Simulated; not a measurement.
A set of 12 reactions (ligand exchange), with CCSD(T)/CBS values in kJ/mol:

```json
{"reaction": "`Cl[SiH2]S[SiH2]Cl` + `O[SiH](O)S` → `O[SiH](O)S[SiH2]Cl` + `S[SiH2]Cl`", "ΔE": "-3.4"}
{"reaction": "`[NH2][GeH2][Cl]` + `N[SiH](F)Cl` → `F[SiH](Cl)[NH][GeH2][Cl]` + NH₃", "ΔE": "-8.3"}
{"reaction": "`N[SiH2]OC[SiH3]` + `BC[SiH2]S` → `BC[SiH2]S[SiH3]` + `CO[SiH2]N`", "ΔE": "-82.8"}
{"reaction": "`[OH][Al]([Br])[O][SiH3]` + `C=C(F)S` → `C=C(F)S[SiH3]` + `[OH][Al]([OH])[Br]`", "ΔE": "47.3"}
{"reaction": "`CC#C[SiH3]` + `C=C(O)F` → `C=C(F)O[SiH3]` + `C#CC`", "ΔE": "-45.7"}
{"reaction": "`OB(O)[Te][SiH3]` + `CCO` → `CCOB(O)O` + `[SiH3][TeH]`", "ΔE": "-85.0"}
{"reaction": "`N[SiH2]OC[SiH3]` + `C[AsH]C` → `C[As](C)[SiH3]` + `CO[SiH2]N`", "ΔE": "-47.5"}
{"reaction": "`CC([SiH3])[SiH2]F` + `[OH][GeH]([F])[F]` → `[F][GeH]([F])[O][SiH3]` + `CC[SiH2]F`", "ΔE": "-97.7"}
{"reaction": "`[CH3][Al]([SiH3])[O][SiH3]` + `O[Si]Br` → `[SiH3]O[Si]Br` + `[CH3][Al]([OH])[SiH3]`", "ΔE": "9.7"}
{"reaction": "`[SiH3]NCBCl` + `NBF` → `FBN[SiH3]` + `NCBCl`", "ΔE": "-6.0"}
{"reaction": "`[CH3][Ti]([OH])([OH])[Cl]` + HCl → `[CH3][Ti]([OH])([Cl])[Cl]` + H₂O", "ΔE": "-30.8"}
{"reaction": "`CC1(F)C=C1[SiH3]` + `BNC` → `BN(C)[SiH3]` + `CC1(F)C=C1`", "ΔE": "-12.4"}
```

Isolated molecules relaxed with PBE0-D4/def2-TZVP; ΔE leaves out vibrations. CBS: MP2 limit from def2 TZ/QZ plus the TZ coupled-cluster correction, frozen cores. This one scheme is used for every species. Functionals use def2-TZVPP. B3LYP here is the variant with VWN-RPA as its local correlation; programs differ in this. Elements past krypton have def2 core potentials. For As, Br, Ge, Te, Ti outer-core shells are correlated without core-valence functions, which leaves a few kJ/mol of doubt a bond. Scalar relativity is left out up to krypton. Each species was taken in one conformer, which may not be the lowest.

Problem. Give the mean, mean absolute and largest difference (level minus CCSD(T)/CBS, kJ/mol) for: r2SCAN-D4, PBE0-D4, B3LYP-D4, B2PLYP, PBE, PBE0, HF/def2-TZVPP, MP2/def2-TZVPP, CCSD/def2-TZVPP, CCSD(T)/def2-TZVPP, HF/def2-QZVPP, SCS-MP2/def2-QZVPP, HF/CBS(def2), CCSD/CBS(def2). (Best estimate.)

Solution. The program gave:
| level | mean | mean absolute | largest |
| --- | --- | --- | --- |
| r2SCAN-D4 | 1.2 | 2.9 | 6.3 |
| PBE0-D4 | 1.8 | 4.8 | -10.3 |
| B3LYP-D4 | 1.1 | 2.4 | -5.1 |
| B2PLYP | 1.5 | 4.1 | 8.6 |
| PBE | 4.5 | 7.7 | -15.2 |
| PBE0 | 2.9 | 5.0 | 11.2 |
| HF/def2-TZVPP | -0.3 | 12.7 | -33.1 |
| MP2/def2-TZVPP | -0.2 | 1.5 | 4.5 |
| CCSD/def2-TZVPP | 1.0 | 4.0 | -10.2 |
| CCSD(T)/def2-TZVPP | 0.9 | 1.8 | 4.7 |
| HF/def2-QZVPP | -0.6 | 13.3 | -33.6 |
| SCS-MP2/def2-QZVPP | -0.3 | 2.0 | -7.0 |
| HF/CBS(def2) | -0.6 | 13.4 | -33.7 |
| CCSD/CBS(def2) | 0.1 | 2.4 | -6.0 |

The largest T1 diagnostic in the set is 0.022, for `[CH3][Ti]([OH])([OH])[Cl]` (customary mark 0.02).

CCSD(T)/CBS is a level of theory with its own doubt, and the functionals carry their triple-zeta basis error, so these figures describe this set and don't rank the functionals.

Wall times of runs on species here (2 to 14 atoms): PBE0-D4/def2-TZVPP single point (46 runs), 0.2 to 15 s each on 2 to 4 threads, plus one NVIDIA H100 GPU for 2 of the runs; r2SCAN-D4/def2-TZVPP single point (46 runs), 0.45 to 16 s each on 2 to 4 threads, plus one NVIDIA H100 GPU for 2 of the runs; CCSD(T)/def2-QZVPP single point (6 runs), 0.95 s to 2.8 min each on 2 threads, plus one NVIDIA H100 GPU for 2 of the runs; MP2/def2-QZVPP single point (39 runs), 3.1 to 86 s each on 2 to 4 threads, plus one NVIDIA H100 GPU for 4 of the runs; CCSD(T)/def2-TZVPP single point (45 runs), 0.25 s to 17 min each on 2 to 4 threads, plus one NVIDIA H100 GPU for 7 of the runs; PBE0-D4/def2-TZVP vibrational analysis (34 runs), 0.8 s to 3.8 min each on 2 to 4 threads, plus one NVIDIA H100 GPU for 2 of the runs. They ran on various AMD EPYC, Arm Neoverse and Intel Xeon processors (where recorded). Some hosts and some GPUs were shared, so the times are rough. The program was a development build.
